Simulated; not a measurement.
`O[SiH2]C#C[SiH2]F`. Total charge 0; spin multiplicity 1.

```xyz
11

O     0.148   -1.352    2.764
Si    0.118    0.182    2.186
C    -0.044    0.203    0.359
C    -0.128    0.214   -0.853
Si   -0.309    0.232   -2.663
F     1.139    0.275   -3.334
H     0.820   -1.949    2.431
H     1.358    0.930    2.509
H    -1.067    0.827    2.786
H    -1.048    1.443   -3.077
H    -0.986   -1.005   -3.108
```

Question: List the harmonic frequencies (cm⁻¹, unscaled) at PBE0-D4/def2-TZVP. (Estimate.)

Answer: the program gave: 16, 71, 76, 181, 210, 252, 349, 397, 459, 634, 665, 733, 742, 804, 836, 874, 895, 919, 934, 959, 961, 2231, 2239, 2262, 2266, 2274, 3924.

Question: Is this a minimum?

Answer: Yes, all 27 modes are real.

Question: Give the ideal-gas thermochemistry at 298.15 K and 1 bar (rigid rotor, harmonic oscillator; point group C1, symmetry number 1).

Answer: Zero-point energy 162.5 kJ/mol; H(298) − E = 188.0 kJ/mol; entropy 400.6 J/(mol·K), of which translation 168.6, rotation 120.8, vibration 111.3; G(298) − E = 68.5 kJ/mol. Modes under 100 cm⁻¹ are hindered rotations or soft bends, so the harmonic entropy is rough.

Question: And at 400, 500, 600, 800 and 1000 K?

Answer: 
```json
{"T (K)": "400", "H − E (kJ/mol)": "202.5", "S (J/mol/K)": "442.4", "G − E (kJ/mol)": "25.6"}
{"T (K)": "500", "H − E (kJ/mol)": "218.8", "S (J/mol/K)": "478.6", "G − E (kJ/mol)": "-20.5"}
{"T (K)": "600", "H − E (kJ/mol)": "236.5", "S (J/mol/K)": "510.9", "G − E (kJ/mol)": "-70.0"}
{"T (K)": "800", "H − E (kJ/mol)": "275.2", "S (J/mol/K)": "566.5", "G − E (kJ/mol)": "-178.0"}
{"T (K)": "1000", "H − E (kJ/mol)": "317.1", "S (J/mol/K)": "613.1", "G − E (kJ/mol)": "-296.0"}
```

Wall-clock times of runs on this molecule (11 atoms): PBE0-D4/def2-TZVP vibrational analysis, 3.1 min; PBE0-D4/def2-TZVP relaxation, 3.4 min. They ran on 4 threads of Arm Neoverse V2. The hosts were shared, so the times are rough. The program was a development build.
